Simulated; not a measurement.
The numbers below are computed, except where a source is named.
All-electron atom: Th4+ in [Rn]. Level of theory: Dirac Kohn-Sham, BLYP, spin-unpolarised, spherical densities, point nucleus (a radial shooting solver on a logarithmic mesh with Libxc functionals).

X-ray form factor f0, the Fourier transform of the density (f0(0) = 86):

sin(theta)/lambda (1/angstrom),f0 (electrons)
0.05,85.140
0.1,82.736
0.15,79.235
0.2,75.177
0.25,71.024
0.3,67.064
0.4,60.103
0.5,54.261
0.6,49.185
0.8,40.801
1,34.408
1.25,28.270
1.5,23.462
2,17.173

The calculation behind this took 0.18 s of wall time on one thread (processor not recorded).
